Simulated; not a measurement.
Consider the formal exchange of groups at a Ge–N bond: `[CH3][GeH]([F])[NH]C(C)(C)C` + `BN` → `[BH2][GeH]([CH3])[F]` + `CC(C)(C)NN`.

Computed with an electronic-structure code on PBE0-D4/def2-TZVP structures; ΔE is electronic, products minus reactants. CBS: MP2 limit from def2 TZ/QZ plus the TZ coupled-cluster correction, frozen cores. This one scheme is used for every species. Functionals use def2-TZVPP. B3LYP here is the variant with VWN-RPA as its local correlation; programs differ in this. For Ge outer-core shells are correlated without core-valence functions, which leaves a few kJ/mol of doubt a bond. Scalar relativity is left out up to krypton. One conformer a species, not always the lowest.

CCSD(T)/CBS gives +84.0 kcal/mol.

(1) Another level gave +84.2 kcal/mol. Which?
A. CCSD(T)/def2-TZVPP
B. PBE-D4/def2-TZVPP
C. HF/def2-TZVPP
D. B3LYP-D4/def2-TZVPP

Largest T1 diagnostic among the species: 0.012.

## Answers

(1) A. CCSD(T)/def2-TZVPP 84.2, B3LYP-D4 83.1, HF/def2-TZVPP 81.5, PBE-D4 80.5 kcal/mol.

In def2-TZVPP, CCSD(T) changes the Hartree–Fock value by +2.7 kcal/mol (the triples alone add +0.7 kcal/mol) and MP2 changes it by +6.3 kcal/mol. From PBE to PBE0 (25 % exact exchange), in def2-TZVPP and without D4, ΔE moves by +0.9 kcal/mol. The D4 term adds +2.0 kcal/mol with B3LYP and +1.2 kcal/mol with PBE0; it sums over pairs of atoms, weighted by their polarisabilities, and B3LYP, whose exchange is more repulsive, gets the larger term.

CCSD(T)/CBS has its own doubt, a few kJ/mol and more with outer-core shells, so smaller differences from it don't rank the levels.

Wall times of runs on species here (6 to 22 atoms): PBE-D4/def2-TZVPP single point (4 runs), 0.7 to 3.8 s each on 2 to 6 threads, plus one NVIDIA H100 GPU for one of the runs; CCSD(T)/def2-TZVPP single point (4 runs), 2.1 s to 2.5 min each on 2 to 6 threads, plus one NVIDIA H100 GPU for 2 of the runs. They ran on various AMD EPYC and Arm Neoverse processors (where recorded). Some hosts and some GPUs were shared with other jobs. The program was a development build.
